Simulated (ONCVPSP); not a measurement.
francium (Fr), ONCV: configuration errors across variants

ONCVPSP 4.0.1 input, shortened (lines: element, Z, core and valence counts, functional; n l f; lmax; l rc ep ncon nbas qcut; lloc lpopt rc5 dvloc0; l nproj debl; icmod fcfact rcfact), LDA (Perdew-Wang 92), scalar-relativistic:

```
  Fr 87.00   13    3  -001012      upf
    1    0    2.00
    2    0    2.00
    2    1    6.00
    3    0    2.00
    3    1    6.00
    3    2   10.00
    4    0    2.00
    4    1    6.00
    4    2   10.00
    4    3   14.00
    5    0    2.00
    5    1    6.00
    5    2   10.00
    6    0    2.00
    6    1    6.00
    7    0    0.50
    2
    0    2.65    0.00    3    6    3.90
    1    2.25    0.00    3    8    3.40
    2    2.90    0.02    4    8    3.40
    4    5    1.80    0.00
    0    2    2.00
    1    1    1.90
    2    2    2.70
    1    0.15    0.00
```

In the d channel the program set the typed energies aside and used 0.050, 2.750 Ha.

All-electron excitation energies from the reference (eV): (1) 6s2 6p6 7s1 -1.626; (2) 6s2 6p6 7s0 2.564; (3) 6s2 6p6 7s0 7p1 0.102; (4) 6s2 6p6 6d0.5 7s0.5 -0.625.

1 further variants failed, have other tests or another functional or relativity, and are left out.

Errors AE − PS in meV (a dash: test not solved or not reliable):

| change | (1) | (2) | (3) | (4) | bound ghosts | GHOST(+) flags above zero |
| --- | --- | --- | --- | --- | --- | --- |
| base | 0.0 | -0.2 | +22 | -0.5 | none | s, d |
| d: rc 4.02 | 0.0 | -0.2 | +22 | 0.0 | none | s |
| d: nbas 7 | 0.0 | -0.2 | +22 | -0.6 | none | s, d |
| p: rc 3.16 | 0.0 | -0.1 | +43 | -0.6 | none | s, d |
| s: qcut 4.6; p: qcut 4; d: qcut 4 | 0.0 | -0.2 | +18 | -0.5 | none | s, d |
| d: qcut 2.7 | 0.0 | -0.2 | +22 | -0.6 | none | s, d |

(1) Give the same row for: local potential polynomial inside 1.90 bohr (lpopt 5, dvloc0 0 Ha).

## Answers

(1) 0.0, -0.2, +18, -0.5; bound ghosts: none; GHOST(+) flags above zero: s.

Timing: 7 timed runs behind this took 5.6 to 5.9 s of wall time each (median 5.6 s), on one thread (processor not recorded).
